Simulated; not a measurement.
Results of a calculation; reference values are marked as such.
Exchange energies: the exact (Fock) value of the Kohn-Sham orbitals and density-functional approximations, in hartree. Species: Tc [Kr] 4d5 5s2; Po4+ [Hg]; Ga3+ [Ar] 3d10; Ag [Kr] 4d10 5s1; Mg11+ 1s1. Level of theory: non-relativistic Kohn-Sham, r2SCAN, spin-polarised, spherical densities, point nucleus; meta-GGA in the generalised Kohn-Sham scheme (a radial shooting solver on a logarithmic mesh with Libxc functionals). Every spin shell is full or empty, so the densities are truly spherical. Functionals are evaluated on that one density, not self-consistently.

| functional | Tc | Po4+ | Ga3+ | Ag | Mg11+ |
|---|---|---|---|---|---|
| exact | -124.339 | -372.104 | -72.8364 | -143.939 | -3.74804 |
| LDA | -117.92 | -358.12 | -68.599 | -136.82 | -3.2150 |
| B88 | -124.39 | -372.23 | -72.970 | -144.02 | -3.7157 |
| RPBE | -124.09 | -371.16 | -72.835 | -143.65 | -3.7330 |
| AM05 | -118.39 | -358.84 | -69.000 | -137.32 | -3.3353 |
| SOGGA | -121.36 | -365.40 | -70.956 | -140.63 | -3.5026 |
| B86b | -124.37 | -371.98 | -72.973 | -143.98 | -3.7055 |
| G96 | -124.75 | -373.73 | -73.148 | -144.46 | -3.7331 |
| EV93 | -124.13 | -370.09 | -73.066 | -143.62 | -3.8871 |
| revTPSS | -123.25 | -368.67 | -72.372 | -142.67 | -3.7482 |
| SCAN | -124.61 | -372.21 | -73.062 | -144.24 | -3.7483 |
| r2SCAN | -124.26 | -371.35 | -72.890 | -143.85 | -3.7483 |
| MS2 | -123.70 | -369.53 | -72.629 | -143.17 | -3.7484 |
| Tao-Mo | -123.41 | -368.91 | -72.471 | -142.84 | -3.7485 |
| TASK | -121.43 | -365.41 | -71.050 | -140.68 | -3.7483 |

Time and hardware: 5 timed runs behind this needed 0.06 to 0.29 s of wall time each (median 0.28 s), on one thread (processor not recorded).
